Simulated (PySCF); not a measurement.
BBr2, charge +1, singlet, at a GFN2-xTB geometry (a state made from the parent by changing its charge).

Here is a job for PySCF.
```python
from pyscf import gto, scf, dft

mol = gto.Mole()
mol.atom = '''
    Br   -0.00000000   -0.00000000   -1.74081997
    B     0.00000000    0.00000000    0.00000000
    Br    0.00000000    0.00000000    1.74081997
'''
mol.basis = 'sto-3g'
mol.charge = 1
mol.verbose = 4
mol.build()

mf = dft.RKS(mol)
mf.xc = 'pbe'
mf.grids.atom_grid = (99, 590)
mf.grids.prune = None
mf.kernel()
```

Q: Give the number of basis functions at the level PBE/STO-3G (PySCF).

A: 41

Q: Estimate the HOMO-LUMO gap that PBE/STO-3G returns for this input.

A: 5.85 eV
